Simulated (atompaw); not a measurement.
Scattering properties, PAW (atompaw) potential for silicon

atompaw 4.2.0.5 input, output lines left out:

```
Si 14
GGA-PBE loggrid 1500 logderivrange -3 5 201
3 3 0 0 0 0
3 1 2
0 0 0
c
c
v
c
v
1
1.75 1.65 1.20 1.45
y
0.05
n
y
0.4
n
custom rrkj gramschmidtortho gaussian
bessel
1.75
1.75
1.75
1.75
```

The phase is arctan(r·u′/u) with u = r·R(r), unwrapped; energies in Ry, scanned from -3 to 5 Ry. A pole is an energy at which the radial function vanishes at the test radius. The pseudo phase is shifted by a multiple of π to meet the all-electron one at the reference energy, and phase errors are pseudo minus all-electron; the curves can meet again beyond the range given. Levels narrower than the energy grid can be missing from the lists of poles.

Task: For each channel, where are the poles, and over which energies does the pseudopotential scatter like the atom?

Result:

```json
{"channel": "s", "radius (bohr)": "1.75", "reference energy (Ry)": "-0.79", "poles, all-electron": "3.92", "poles, pseudo": "3.84", "unbroken range about the reference energy with phases within 0.05 rad": "the whole range", "phase error 1 Ry above the reference energy (rad)": "-0.000"}
{"channel": "p", "radius (bohr)": "1.75", "reference energy (Ry)": "-0.30", "poles, all-electron": "4.79", "poles, pseudo": "4.54", "unbroken range about the reference energy with phases within 0.05 rad": "the whole range", "phase error 1 Ry above the reference energy (rad)": "-0.000"}
```

Phases in the p channel:

```json
{"E (Ry)": "-3.00", "all-electron": "1.193", "pseudo": "1.192"}
{"E (Ry)": "-2.76", "all-electron": "1.173", "pseudo": "1.172"}
{"E (Ry)": "-2.52", "all-electron": "1.151", "pseudo": "1.150"}
{"E (Ry)": "-2.28", "all-electron": "1.125", "pseudo": "1.124"}
{"E (Ry)": "-2.04", "all-electron": "1.094", "pseudo": "1.094"}
{"E (Ry)": "-1.80", "all-electron": "1.058", "pseudo": "1.058"}
{"E (Ry)": "-1.56", "all-electron": "1.015", "pseudo": "1.014"}
{"E (Ry)": "-1.32", "all-electron": "0.962", "pseudo": "0.962"}
{"E (Ry)": "-1.08", "all-electron": "0.896", "pseudo": "0.896"}
{"E (Ry)": "-0.84", "all-electron": "0.813", "pseudo": "0.813"}
{"E (Ry)": "-0.60", "all-electron": "0.705", "pseudo": "0.705"}
{"E (Ry)": "-0.36", "all-electron": "0.565", "pseudo": "0.565"}
{"E (Ry)": "-0.12", "all-electron": "0.382", "pseudo": "0.382"}
{"E (Ry)": "0.12", "all-electron": "0.151", "pseudo": "0.151"}
{"E (Ry)": "0.36", "all-electron": "-0.115", "pseudo": "-0.115"}
{"E (Ry)": "0.60", "all-electron": "-0.386", "pseudo": "-0.386"}
{"E (Ry)": "0.84", "all-electron": "-0.626", "pseudo": "-0.626"}
{"E (Ry)": "1.08", "all-electron": "-0.820", "pseudo": "-0.820"}
{"E (Ry)": "1.32", "all-electron": "-0.970", "pseudo": "-0.970"}
{"E (Ry)": "1.56", "all-electron": "-1.084", "pseudo": "-1.085"}
{"E (Ry)": "1.80", "all-electron": "-1.173", "pseudo": "-1.174"}
{"E (Ry)": "2.04", "all-electron": "-1.243", "pseudo": "-1.244"}
{"E (Ry)": "2.28", "all-electron": "-1.299", "pseudo": "-1.301"}
{"E (Ry)": "2.52", "all-electron": "-1.346", "pseudo": "-1.348"}
{"E (Ry)": "2.76", "all-electron": "-1.384", "pseudo": "-1.388"}
{"E (Ry)": "3.00", "all-electron": "-1.417", "pseudo": "-1.422"}
{"E (Ry)": "3.24", "all-electron": "-1.446", "pseudo": "-1.451"}
{"E (Ry)": "3.48", "all-electron": "-1.471", "pseudo": "-1.478"}
{"E (Ry)": "3.72", "all-electron": "-1.493", "pseudo": "-1.501"}
{"E (Ry)": "3.96", "all-electron": "-1.513", "pseudo": "-1.523"}
{"E (Ry)": "4.20", "all-electron": "-1.531", "pseudo": "-1.544"}
{"E (Ry)": "4.44", "all-electron": "-1.548", "pseudo": "-1.563"}
{"E (Ry)": "4.68", "all-electron": "-1.564", "pseudo": "-1.582"}
{"E (Ry)": "4.92", "all-electron": "-1.578", "pseudo": "-1.601"}
```

Cost: the atompaw run behind this took 0.37 s of wall time on one thread (processor not recorded).
